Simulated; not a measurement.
Reactions of CH$_{9}$BOSi$_{2}$ (`COB[SiH2][SiH3]`).

Calculated with an electronic-structure code (gas phase, PBE0-D4/def2-TZVP geometries, no zero-point term in ΔE). CCSD(T)/CBS is the MP2 limit (def2-TZVPP, def2-QZVPP) plus CCSD(T) − MP2 in def2-TZVPP, frozen cores. This one scheme is used for every species. For Ga, Mg outer-core shells are correlated without core-valence functions, which leaves a few kJ/mol of doubt a bond. Scalar relativity is left out up to krypton. Each species was taken in one conformer, which may not be the lowest.

(1) Order these by ΔE at CCSD(T)/CBS, lowest first. (An estimate is asked.)
A. `COB[SiH2][SiH3]` + `COBO` → `OBO[SiH2][SiH3]` + `CBOC`
B. `COB[SiH2][SiH3]` + CH₃SH → `COBCS` + `[SiH3][SiH3]`
C. `COB[SiH2][SiH3]` + `NB1C[SiH2]1` → `NB[SiH2][SiH3]` + `COB1C[SiH2]1`
D. `COB[SiH2][SiH3]` + `[SH][Mg][Cl]` → `[SiH3][SiH2]BCl` + `C[O][Mg][SH]`
E. `COB[SiH2][SiH3]` + `O=CO` → `O=CO[SiH3]` + `COB[SiH3]`
F. `COB[SiH2][SiH3]` + `[OH][AlH2]` → `[AlH2][O]B[SiH2][SiH3]` + CH₃OH
G. `COB[SiH2][SiH3]` + `OBF` → `FBO[SiH2][SiH3]` + `BOC`
H. `COB[SiH2][SiH3]` + `[F][GaH][F]` → `B[SiH2][SiH3]` + `C[O][Ga]([F])[F]`

Largest T1 diagnostic: 0.016, for `O=CO`.

## Answers

(1) A (-200.2 kJ/mol), G (-93.4 kJ/mol), E (-71.3 kJ/mol), B (-25.8 kJ/mol), C (-4.2 kJ/mol), F (+9.8 kJ/mol), H (+113.8 kJ/mol), D (+130.6 kJ/mol).

Wall-clock times of runs on species here (4 to 14 atoms): PBE0-D4/def2-TZVPP single point (25 runs), 0.35 to 7 s each; PBE0-D4/def2-TZVP vibrational analysis (20 runs), 7.5 s to 5.2 min each. They ran on 2 to 4 threads of various AMD EPYC, Arm Neoverse and Intel Xeon processors (where recorded). Some hosts were shared, so the times are rough. The program was a development build.
